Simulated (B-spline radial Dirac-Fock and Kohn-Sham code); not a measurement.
Elastic scattering of 16.7 keV electrons by the free bohrium atom

Model: relativistic (Dirac) partial waves in the static field of the Dirac-Fock atom with Furness-McCarthy exchange, without polarisation or absorption potentials. Program: a B-spline atomic structure program.

| θ (°) | dσ/dΩ (Å²/sr) | Sherman function |
| --- | --- | --- |
| 0 | 134 | 0.000 |
| 10 | 0.718 | -0.001 |
| 20 | 0.0949 | 0.013 |
| 30 | 0.0282 | 0.015 |
| 40 | 0.0128 | -0.049 |
| 50 | 0.00727 | -0.102 |
| 60 | 0.00466 | -0.047 |
| 70 | 0.00309 | 0.116 |
| 80 | 0.00202 | 0.311 |
| 90 | 0.00130 | 0.420 |
| 100 | 0.000904 | 0.258 |
| 110 | 0.000810 | -0.195 |
| 120 | 0.000982 | -0.506 |
| 130 | 0.00135 | -0.528 |
| 140 | 0.00183 | -0.427 |
| 150 | 0.00232 | -0.307 |
| 160 | 0.00274 | -0.196 |
| 170 | 0.00301 | -0.095 |
| 180 | 0.00311 | 0.000 |

The total elastic cross section is 0.855 Å², the first transport cross section 0.0321 Å² and the second, weighted with (3/2) sin²θ, 0.0515 Å². The mean deflection is ⟨1 − cos θ⟩ = 0.0376, and 1.0 % of the collisions scatter beyond 90°.

On this grid of angles the cross section has a minimum near 110°.

Phase shifts modulo π (rad) for κ = −1 to −5: -1.402, -0.303, 1.538, 0.590, -0.103.

Values without a named source are computed, but for edge energies of neutral atoms, which are taken from tables.
